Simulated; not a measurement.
Am, 95 electrons, occupied as [Rn] 5f7 7s1 6f1 (not the ground configuration).

Method: Dirac Kohn-Sham, LDA (Slater exchange, Perdew-Wang correlation), spin-unpolarised, spherical densities, point nucleus; open shells fill j = l - 1/2 first; computed with a radial shooting solver on a logarithmic mesh with Libxc functionals.

Energy parts (hartree):
part                       energy
total                 -30505.7162
kinetic                38146.5113
electron-nucleus      -79475.9962
Hartree                11317.0066
exchange-correlation    -493.2379

Orbitals (lengths in bohr, moments of r in powers of bohr; r(90%) holds 90 % of the orbital's charge):
[
 {"orbital": "1s1/2", "occ.": "2", "eigenvalue (hartree)": "-4602.811", "r(90%)": "0.0242"},
 {"orbital": "2s1/2", "occ.": "2", "eigenvalue (hartree)": "-870.3033", "r(90%)": "0.0853"},
 {"orbital": "2p1/2", "occ.": "2", "eigenvalue (hartree)": "-839.9872", "r(90%)": "0.0737"},
 {"orbital": "2p3/2", "occ.": "4", "eigenvalue (hartree)": "-674.8214", "r(90%)": "0.0878"},
 {"orbital": "3s1/2", "occ.": "2", "eigenvalue (hartree)": "-221.9881", "r(90%)": "0.207"},
 {"orbital": "3p1/2", "occ.": "2", "eigenvalue (hartree)": "-208.2295", "r(90%)": "0.199"},
 {"orbital": "3p3/2", "occ.": "4", "eigenvalue (hartree)": "-169.8516", "r(90%)": "0.226"},
 {"orbital": "3d3/2", "occ.": "4", "eigenvalue (hartree)": "-148.3716", "r(90%)": "0.201"},
 {"orbital": "3d5/2", "occ.": "6", "eigenvalue (hartree)": "-140.7303", "r(90%)": "0.209"},
 {"orbital": "4s1/2", "occ.": "2", "eigenvalue (hartree)": "-57.64951", "r(90%)": "0.435"},
 {"orbital": "4p1/2", "occ.": "2", "eigenvalue (hartree)": "-51.40287", "r(90%)": "0.437"},
 {"orbital": "4p3/2", "occ.": "4", "eigenvalue (hartree)": "-41.22510", "r(90%)": "0.490"},
 {"orbital": "4d3/2", "occ.": "4", "eigenvalue (hartree)": "-31.37353", "r(90%)": "0.495"},
 {"orbital": "4d5/2", "occ.": "6", "eigenvalue (hartree)": "-29.52344", "r(90%)": "0.510"},
 {"orbital": "4f5/2", "occ.": "6", "eigenvalue (hartree)": "-16.54217", "r(90%)": "0.512"},
 {"orbital": "4f7/2", "occ.": "8", "eigenvalue (hartree)": "-16.04667", "r(90%)": "0.520"},
 {"orbital": "5s1/2", "occ.": "2", "eigenvalue (hartree)": "-13.06268", "r(90%)": "0.884"},
 {"orbital": "5p1/2", "occ.": "2", "eigenvalue (hartree)": "-10.57582", "r(90%)": "0.924"},
 {"orbital": "5p3/2", "occ.": "4", "eigenvalue (hartree)": "-8.05816", "r(90%)": "1.04"},
 {"orbital": "5d3/2", "occ.": "4", "eigenvalue (hartree)": "-4.43682", "r(90%)": "1.18"},
 {"orbital": "5d5/2", "occ.": "6", "eigenvalue (hartree)": "-4.06324", "r(90%)": "1.22"},
 {"orbital": "5f5/2", "occ.": "6", "eigenvalue (hartree)": "-0.27412", "r(90%)": "2.20"},
 {"orbital": "5f7/2", "occ.": "1", "eigenvalue (hartree)": "-0.23194", "r(90%)": "2.32"},
 {"orbital": "6s1/2", "occ.": "2", "eigenvalue (hartree)": "-2.02646", "r(90%)": "1.98"},
 {"orbital": "6p1/2", "occ.": "2", "eigenvalue (hartree)": "-1.30836", "r(90%)": "2.25"},
 {"orbital": "6p3/2", "occ.": "4", "eigenvalue (hartree)": "-0.91739", "r(90%)": "2.65"},
 {"orbital": "6f5/2", "occ.": "1", "eigenvalue (hartree)": "-0.01587", "r(90%)": "23.8"},
 {"orbital": "6f7/2", "occ.": "0", "eigenvalue (hartree)": "-0.01585", "r(90%)": "23.8"},
 {"orbital": "7s1/2", "occ.": "1", "eigenvalue (hartree)": "-0.27673", "r(90%)": "5.35"}
]

The highest occupied level is 6f5/2 at -0.432 eV. Summed over all electrons, <r^2> = 385.5 bohr^2, which gives a Langevin (diamagnetic) susceptibility term of -305 x 10^-6 cm^3/mol.

Timing: the calculation behind this needed 0.19 s of wall time on one thread (processor not recorded).
